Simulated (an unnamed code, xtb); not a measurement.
## Relative energy of two isomers of C2H4BrFSi

Structure X is `C=C(Br)[SiH2]F`, a singlet and structure Y is `F[SiH2]/C=C/Br`, a singlet. Both are isolated molecules in the gas phase, relaxed with PBE-D3(BJ)/def2-SVP; the shapes shown needn't be the lowest conformers.

X (Å):

```xyz
9

C     1.2225   -0.1770   -2.6055
C     1.9953    0.2572   -1.5957
Br    3.8903   -0.0393   -1.5693
F    -0.2136    1.3843   -0.2222
Si    1.4125    1.1950   -0.0803
H     0.1388    0.0241   -2.5639
H     1.6176   -0.7255   -3.4756
H     2.0548    2.5475   -0.0287
H     1.7018    0.4066    1.1603
```

Y (Å):

```xyz
9

C    -0.6711   -1.2520    2.4309
C    -1.0628   -2.5131    2.6874
Br   -0.4263   -3.5566    4.1352
F    -2.4362   -1.3631    0.2277
Si   -1.3824   -0.3398    0.9664
H    -2.1350    0.8874    1.3937
H    -0.3152    0.0346   -0.0214
H     0.0694   -0.7648    3.0898
H    -1.7964   -3.0582    2.0725
```

Energies in hartree; the thermal terms are from GFN2-xTB frequencies at re-optimised GFN2-xTB minima (ideal gas, soft modes damped towards free rotors, one conformer each, 298.15 K, 1 atm) and include the zero-point energy:

```
                               X            Y
E, CCSD(T)/def2-SVP  −3039.176419  −3039.175690
    E, MP2/def2-SVP  −3039.117844  −3039.117470
  E, MP2/def2-TZVPP  −3039.948871  −3039.948243
  zero-point energy      0.050482      0.050638
       H(298 K) − E      0.058438      0.058613
       G(298 K) − E      0.018003      0.017834
```

Correct the CCSD(T) difference for the basis set by the MP2 change, then work out ΔE, ΔE₀, ΔH and ΔG for X → Y in kJ/mol (1 Eh = 2625.50 kJ/mol) and the equilibrium ratio [Y]/[X].

1. Differences Y − X: CCSD(T) +0.000729, MP2 in the small set +0.000374, MP2 in the large set +0.000628 Eh.
2. ΔE = +0.000729 + (+0.000628 − (+0.000374)) = +0.000983 Eh = +2.58 kJ/mol.
3. ΔE₀ = ΔE + ΔZPE = +0.000983 + (+0.000156) Eh = +2.99 kJ/mol.
4. ΔH = ΔE + (+0.000175) Eh = +3.04 kJ/mol.
5. ΔG = ΔE + (−0.000169) Eh = +2.14 kJ/mol, so ΔS = (ΔH − ΔG)/T = +3.0 J/(mol K).
6. kT = 0.9442 mEh, so K = [Y]/[X] = exp(−ΔG/kT) = exp(−0.86) ≈ 0.42.

The two are too close for this level to say which is favoured. An error of 4 kJ/mol in ΔG would change K by a factor of 5. Mirror images and further conformers aren't counted.

As drawn, both hold the same kinds of bond in the same numbers.

Other levels gave ΔE = −7.0 (GFN2-xTB); −7.3 (HF/STO-3G, GFN2-xTB geometries); +1.4 (r2SCAN-D4/def2-SVP, GFN2-xTB geometries); −0.1 (PBE-D3(BJ)/def2-SVP); +0.2 (HF/def2-SVP); +1.0 (MP2/def2-SVP); +1.9 (CCSD(T)/def2-SVP) kJ/mol. The correlated steps freeze 17 core orbitals; the filled d shell of Br is correlated, in a basis made for valence electrons. Programs: unnamed code, xtb 6.7.1.

Wall-clock times with 9 atoms in the input: unnamed code (10 runs), 0.41 to 25 s each. They ran on 2 threads of Intel Xeon at 2.7 GHz. The hosts were shared, and the unnamed code was a development build.
